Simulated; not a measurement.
CH$_{4}$F$_{2}$GeO, SMILES `[CH3][Ge]([OH])([F])[F]`, 9 atoms. Charge 0, multiplicity 1. Correlated methods include outer-core shells of Ge, which these sets cover unevenly. Scalar relativity is left out up to krypton. All runs use 4 threads of a server CPU on a shared host. Correlated methods freeze the cores.

Give the basis size and wall time and peak host memory of each of these runs. RKS BLYP-D4/def2-TZVPP energy; RKS B2PLYP (frozen core)/def2-TZVPP energy; RKS PBE0-D4/def2-TZVP relaxation (9 steps); RHF-CCSD(T)/def2-SVP energy; RKS ωB97M-V/def2-SVP energy; RKS PBE0-D4/def2-QZVPP energy; RKS r2SCANh-D4/def2-TZVPP energy; RKS B3LYP-D4/def2-TZVPP energy and forces; RHF-CCSD(T)/def2-TZVPP energy; RKS PBE0-D4/def2-SVP energy; RKS PBE0-D4/def2-TZVP frequencies; RKS ωB97M-V/def2-QZVPP energy. (An estimate is asked.)

Computed: Other jobs shared the machine, so times are rough.

```tsv
level	job	functions	wall time	peak host memory (GiB)
RKS PBE0-D4/def2-SVP	energy	108	1.1 s	0.25
RKS BLYP-D4/def2-TZVPP	energy	228	1.5 s	0.3
RKS ωB97M-V/def2-SVP	energy	108	3.3 s	0.36
RKS B3LYP-D4/def2-TZVPP	energy and forces	228	3.9 s	0.63
RKS r2SCANh-D4/def2-TZVPP	energy	228	3.9 s	0.61
RKS B2PLYP (frozen core)/def2-TZVPP	energy	228	4.2 s	0.6
RKS PBE0-D4/def2-QZVPP	energy	437	6.5 s	1.6
RHF-CCSD(T)/def2-SVP	energy	108	7 s	0.57
RKS ωB97M-V/def2-QZVPP	energy	437	13 s	1.9
RKS PBE0-D4/def2-TZVP	relaxation (9 steps)	196	28 s	0.56
RKS PBE0-D4/def2-TZVP	frequencies	196	100 s	0.54
RHF-CCSD(T)/def2-TZVPP	energy	228	2.4 min	4.3
```

B3LYP here is the variant with VWN-RPA as its local correlation; programs differ in this.
